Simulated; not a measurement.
Steps of a relaxation of C2H7BO2Si with RKS PBE-D4/def2-SVP.

```sh
$ dft run in.yaml --threads 4 --pin off --events-out ev --progress --plain --max-ram 10444MiB
```

```yaml
crystal:
  periodic: [false, false, false]
  atoms:
    - {symbol: O, position_ang: [1.119000, -1.091800, -1.842800]}
    - {symbol: C, position_ang: [0.749200, -0.885000, -0.503900]}
    - {symbol: B, position_ang: [1.468100, 0.410800, 0.114400]}
    - {symbol: C, position_ang: [-0.001500, 0.307300, -0.199800]}
    - {symbol: O, position_ang: [-0.490400, 1.029100, -1.327200]}
    - {symbol: Si, position_ang: [-1.236800, 0.190900, 1.268900]}
    - {symbol: H, position_ang: [0.422100, -1.681100, -2.200000]}
    - {symbol: H, position_ang: [0.774700, -1.763800, 0.144400]}
    - {symbol: H, position_ang: [2.459900, 1.005400, 0.553100]}
    - {symbol: H, position_ang: [-0.577400, 1.974400, -0.971400]}
    - {symbol: H, position_ang: [-2.501400, -0.461400, 0.865200]}
    - {symbol: H, position_ang: [-1.500100, 1.533100, 1.796100]}
    - {symbol: H, position_ang: [-0.665100, -0.602700, 2.318000]}
basis:
  gaussian: {orbitals: def2-SVP}
hamiltonian: {xc: pbe, dispersion: d4}
relax: {f_tol: 0.03, max_steps: 200}
```

Positions (Å) and forces (eV/Å) along the path, 12 of 18 steps:

```xyz
13
step=1 energy=-14812.7094 eV
O     1.119   -1.092   -1.843   -0.174   -0.683   -0.159
C     0.749   -0.885   -0.504    3.154   -0.802   -0.550
B     1.468    0.411    0.114    1.044   -0.411    0.464
C    -0.002    0.307   -0.200   -2.732    2.139    1.052
O    -0.490    1.029   -1.327   -0.550    1.744    0.505
Si   -1.237    0.191    1.269    0.157    0.184   -1.106
H     0.422   -1.681   -2.200    0.148    0.237   -0.201
H     0.775   -1.764    0.144   -0.612   -0.542    0.276
H     2.460    1.005    0.553   -0.589   -0.306   -0.481
H    -0.577    1.974   -0.971    0.123   -1.341   -0.808
H    -2.501   -0.461    0.865   -0.424   -0.154   -0.239
H    -1.500    1.533    1.796   -0.169    0.698    0.179
H    -0.665   -0.603    2.318    0.624   -0.762    1.068
13
step=2 energy=-14813.1407 eV
O     1.186   -1.124   -1.825   -0.383   -0.404    0.029
C     0.807   -0.887   -0.488    1.465   -0.903    0.106
B     1.481    0.403    0.140    0.228   -0.548    0.026
C    -0.011    0.324   -0.179   -1.300    1.157    0.172
O    -0.533    1.024   -1.317   -0.263    0.738    0.478
Si   -1.228    0.179    1.294    0.103    0.085   -0.538
H     0.423   -1.597   -2.237    0.381    0.383    0.084
H     0.650   -1.805    0.136   -0.148    0.219   -0.173
H     2.462    1.011    0.508   -0.142   -0.050   -0.205
H    -0.573    1.973   -1.035    0.046   -0.573   -0.352
H    -2.500   -0.475    0.843   -0.089   -0.065   -0.026
H    -1.527    1.557    1.788   -0.056    0.168    0.067
H    -0.617   -0.616    2.387    0.159   -0.206    0.329
13
step=4 energy=-14813.3859 eV
O     1.239   -1.194   -1.669    0.367   -0.270   -0.055
C     0.797   -0.946   -0.366    0.086    0.413   -0.083
B     1.482    0.351    0.149   -0.388    0.179   -0.166
C    -0.023    0.382   -0.164    0.388   -0.185    0.487
O    -0.640    1.033   -1.249   -0.326    0.155   -0.314
Si   -1.222    0.120    1.285    0.089    0.411    0.062
H     0.450   -1.231   -2.241   -0.087    0.152   -0.056
H     0.482   -1.807    0.246   -0.175   -0.340   -0.030
H     2.497    0.993    0.248    0.033   -0.097   -0.012
H    -0.426    1.988   -1.214    0.123   -0.267    0.042
H    -2.471   -0.579    0.824    0.037   -0.053   -0.034
H    -1.571    1.506    1.760   -0.115   -0.066    0.121
H    -0.575   -0.649    2.405   -0.032   -0.033    0.037
13
step=6 energy=-14813.4985 eV
O     1.279   -1.216   -1.617   -0.884    0.521   -0.902
C     0.758   -0.978   -0.333   -0.268    0.138    0.478
B     1.440    0.335    0.147    0.136    0.087   -0.157
C    -0.047    0.365   -0.163    0.190   -0.231   -0.083
O    -0.726    0.941   -1.267    0.266    0.788   -0.190
Si   -1.202    0.163    1.335   -0.096   -0.041    0.034
H     0.586   -0.870   -2.268    0.865   -0.333    0.850
H     0.362   -1.855    0.216    0.095   -0.147   -0.126
H     2.498    0.916    0.191   -0.061   -0.056    0.040
H    -0.345    1.851   -1.394   -0.286   -0.761    0.049
H    -2.416   -0.595    0.870   -0.011    0.010    0.027
H    -1.624    1.512    1.849    0.027    0.014   -0.022
H    -0.544   -0.605    2.449    0.025    0.011    0.001
13
step=9 energy=-14813.6157 eV
O     1.294   -1.021   -1.628    0.284   -0.059    0.364
C     0.726   -1.032   -0.309   -0.093    0.008   -0.156
B     1.415    0.289    0.131    0.104   -0.314   -0.194
C    -0.085    0.273   -0.166   -0.284   -0.126    0.122
O    -0.748    0.774   -1.335   -0.008   -0.282    0.022
Si   -1.219    0.207    1.366    0.021    0.011   -0.077
H     0.659   -0.503   -2.170   -0.257    0.071   -0.040
H     0.421   -2.032    0.079    0.084    0.332   -0.103
H     2.471    0.839    0.273    0.075    0.057    0.049
H    -0.345    1.634   -1.533    0.059    0.271   -0.009
H    -2.482   -0.525    0.998    0.020    0.022    0.020
H    -1.563    1.595    1.829    0.003   -0.003   -0.013
H    -0.522   -0.531    2.478   -0.007    0.012    0.013
13
step=10 energy=-14813.6384 eV
O     1.322   -0.976   -1.622    0.128    0.048    0.233
C     0.723   -1.040   -0.317   -0.028   -0.246    0.004
B     1.418    0.268    0.121    0.168   -0.158   -0.220
C    -0.092    0.250   -0.166   -0.267   -0.037    0.150
O    -0.748    0.742   -1.347    0.021   -0.147   -0.015
Si   -1.224    0.215    1.369    0.030    0.023   -0.088
H     0.660   -0.473   -2.156   -0.123    0.024   -0.048
H     0.440   -2.055    0.043    0.050    0.313   -0.097
H     2.475    0.813    0.289    0.001    0.017    0.061
H    -0.375    1.623   -1.523    0.001    0.152    0.016
H    -2.498   -0.509    1.022    0.023    0.012    0.019
H    -1.555    1.614    1.811    0.006   -0.009   -0.021
H    -0.527   -0.506    2.492   -0.009    0.008    0.005
13
step=12 energy=-14813.7578 eV
O     1.475   -0.710   -1.551   -0.478    0.232    0.386
C     0.692   -1.119   -0.342   -0.085   -0.915    0.145
B     1.453    0.139    0.003    0.572    0.290   -0.370
C    -0.128    0.125   -0.161   -0.122   -0.032    0.187
O    -0.769    0.550   -1.400    0.252    1.103    0.001
Si   -1.236    0.270    1.382    0.050    0.017   -0.121
H     0.759   -0.218   -2.065    0.194   -0.157    0.036
H     0.496   -2.209   -0.189    0.130    0.553   -0.191
H     2.499    0.628    0.387   -0.354   -0.121    0.029
H    -0.616    1.536   -1.450   -0.226   -0.909   -0.002
H    -2.559   -0.421    1.160    0.081    0.009    0.029
H    -1.515    1.728    1.668    0.032   -0.099   -0.052
H    -0.531   -0.334    2.573   -0.044    0.031   -0.076
13
step=13 energy=-14813.6909 eV rejected
O     1.526   -0.557   -1.460   -0.105   -0.840   -1.399
C     0.651   -1.174   -0.331   -0.215   -0.952    0.002
B     1.472    0.078   -0.099    0.558    0.888    1.491
C    -0.147    0.067   -0.156   -0.161    0.057    0.313
O    -0.774    0.505   -1.417    0.162    0.360    0.071
Si   -1.233    0.305    1.385    0.061   -0.071   -0.118
H     0.801   -0.097   -1.999    0.060   -0.093   -0.028
H     0.523   -2.300   -0.334    0.149    1.099   -0.149
H     2.476    0.524    0.442   -0.476   -0.100   -0.082
H    -0.700    1.488   -1.420   -0.099   -0.357    0.000
H    -2.554   -0.420    1.245    0.082    0.111    0.005
H    -1.499    1.789    1.559    0.007   -0.207   -0.016
H    -0.520   -0.243    2.600   -0.023    0.105   -0.091
13
step=15 energy=-14813.8273 eV
O     1.480   -0.665   -1.517   -0.010   -0.037    0.017
C     0.652   -1.143   -0.336    0.134   -0.073   -0.043
B     1.490    0.098   -0.064   -0.016    0.036    0.108
C    -0.111    0.123   -0.143   -0.192   -0.062   -0.039
O    -0.758    0.571   -1.382    0.076    0.033    0.000
Si   -1.229    0.284    1.373    0.078    0.023    0.053
H     0.780   -0.187   -2.058    0.008    0.030    0.045
H     0.473   -2.227   -0.281   -0.018    0.065   -0.011
H     2.485    0.541    0.453   -0.042   -0.041   -0.086
H    -0.654    1.543   -1.399   -0.036    0.007   -0.011
H    -2.511   -0.495    1.218    0.046    0.021   -0.033
H    -1.581    1.738    1.561   -0.002   -0.033   -0.002
H    -0.494   -0.218    2.589   -0.025    0.032    0.001
13
step=16 energy=-14813.8313 eV
O     1.484   -0.661   -1.510    0.052   -0.037   -0.115
C     0.657   -1.153   -0.345   -0.043    0.017    0.032
B     1.481    0.088   -0.052    0.052    0.094    0.035
C    -0.120    0.109   -0.146   -0.032   -0.011    0.016
O    -0.754    0.571   -1.387    0.048   -0.001    0.064
Si   -1.221    0.288    1.378   -0.028   -0.024   -0.036
H     0.786   -0.176   -2.047   -0.004    0.045   -0.014
H     0.478   -2.234   -0.306   -0.038   -0.062    0.013
H     2.483    0.530    0.446   -0.015   -0.005    0.011
H    -0.678    1.546   -1.380   -0.004   -0.026   -0.014
H    -2.498   -0.493    1.208    0.004    0.003    0.034
H    -1.583    1.739    1.547    0.008    0.007   -0.011
H    -0.496   -0.187    2.608    0.000    0.002   -0.016
13
step=17 energy=-14813.8327 eV
O     1.486   -0.660   -1.516   -0.014   -0.007    0.042
C     0.656   -1.155   -0.348    0.028    0.034   -0.030
B     1.479    0.088   -0.050    0.020   -0.008    0.003
C    -0.123    0.104   -0.146    0.044   -0.028    0.027
O    -0.748    0.568   -1.385   -0.038    0.040   -0.036
Si   -1.224    0.286    1.376    0.002   -0.013   -0.004
H     0.793   -0.164   -2.049   -0.017   -0.009    0.007
H     0.474   -2.237   -0.309   -0.014   -0.012   -0.008
H     2.479    0.529    0.452   -0.002    0.003    0.014
H    -0.677    1.543   -1.377   -0.007   -0.010   -0.010
H    -2.501   -0.497    1.225   -0.004    0.003    0.008
H    -1.580    1.740    1.535   -0.005    0.003   -0.007
H    -0.494   -0.181    2.606    0.007    0.003   -0.005
13
step=18 energy=-14813.8332 eV
O     1.487   -0.658   -1.515    0.000   -0.001    0.014
C     0.656   -1.156   -0.350    0.011    0.020   -0.016
B     1.480    0.086   -0.046   -0.007   -0.011   -0.006
C    -0.122    0.104   -0.147    0.002   -0.018    0.008
O    -0.749    0.570   -1.386    0.003    0.001   -0.005
Si   -1.223    0.285    1.375    0.003    0.006   -0.002
H     0.793   -0.162   -2.047   -0.006   -0.002    0.002
H     0.470   -2.238   -0.316   -0.007    0.003   -0.002
H     2.478    0.524    0.461    0.000    0.002    0.006
H    -0.679    1.544   -1.378    0.000    0.001    0.000
H    -2.500   -0.500    1.235    0.002   -0.006    0.002
H    -1.585    1.739    1.526   -0.002    0.002    0.000
H    -0.486   -0.173    2.604    0.002    0.003    0.001
```

Run time 30 s (4 threads of an Arm Neoverse V1 on a shared host); peak host memory 0.17 GiB.
